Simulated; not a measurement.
Results of a calculation; reference values are marked as such.
The potassium ion K2+, 17 electrons, occupied as [Ne] 3s2 3p5 (the NIST ground configuration). Code: a radial shooting solver on a logarithmic mesh with Libxc functionals. Model: non-relativistic Kohn-Sham, BLYP, spin-polarised, spherical densities, point nucleus; open shells are filled with parallel spins first.

Normalised radial functions P(r) = r R(r), r in bohr:

| r | 2p up | 3p up | 3p down |
|---|---|---|---|
| 0.004387 | 0.0040 | 0.0013 | 0.0013 |
| 0.005622 | 0.0065 | 0.0022 | 0.0022 |
| 0.007205 | 0.0104 | 0.0035 | 0.0035 |
| 0.009307 | 0.0171 | 0.0058 | 0.0058 |
| 0.01193 | 0.0274 | 0.0093 | 0.0092 |
| 0.01528 | 0.0436 | 0.0147 | 0.0147 |
| 0.01974 | 0.0697 | 0.0236 | 0.0235 |
| 0.0253 | 0.1087 | 0.0368 | 0.0366 |
| 0.03242 | 0.1672 | 0.0565 | 0.0562 |
| 0.04188 | 0.2559 | 0.0863 | 0.0859 |
| 0.05366 | 0.3779 | 0.1272 | 0.1265 |
| 0.06877 | 0.5426 | 0.1818 | 0.1809 |
| 0.08883 | 0.7599 | 0.2526 | 0.2513 |
| 0.1138 | 1.0077 | 0.3304 | 0.3287 |
| 0.1459 | 1.2670 | 0.4051 | 0.4030 |
| 0.1884 | 1.4985 | 0.4557 | 0.4533 |
| 0.2415 | 1.6246 | 0.4476 | 0.4451 |
| 0.3094 | 1.5968 | 0.3503 | 0.3482 |
| 0.3997 | 1.3842 | 0.1368 | 0.1355 |
| 0.5122 | 1.0399 | -0.1656 | -0.1657 |
| 0.6564 | 0.6539 | -0.5041 | -0.5024 |
| 0.8479 | 0.3226 | -0.7948 | -0.7900 |
| 1.087 | 0.1239 | -0.9228 | -0.9170 |
| 1.392 | 0.0338 | -0.8560 | -0.8532 |
| 1.799 | 0.0057 | -0.6336 | -0.6365 |
| 2.305 | 0.0006 | -0.3763 | -0.3833 |
| 2.953 | 0.0000 | -0.1726 | -0.1795 |
| 3.815 | 0.0000 | -0.0549 | -0.0587 |
| 4.889 | 0.0000 | -0.0118 | -0.0130 |
| 6.265 | 0.0000 | -0.0015 | -0.0017 |

2p up: eigenvalue -303.58 eV, 0 radial nodes, <r> = 0.351 bohr, 90 % of the charge inside 0.580 bohr. 3p up: eigenvalue -39.621 eV, 1 radial node at r = 0.451 bohr, <r> = 1.35 bohr, 90 % of the charge inside 2.08 bohr. 3p down: eigenvalue -38.416 eV, 1 radial node at r = 0.450 bohr, <r> = 1.36 bohr, 90 % of the charge inside 2.10 bohr.

The run behind this needed 0.14 s of wall time on one thread (processor not recorded).
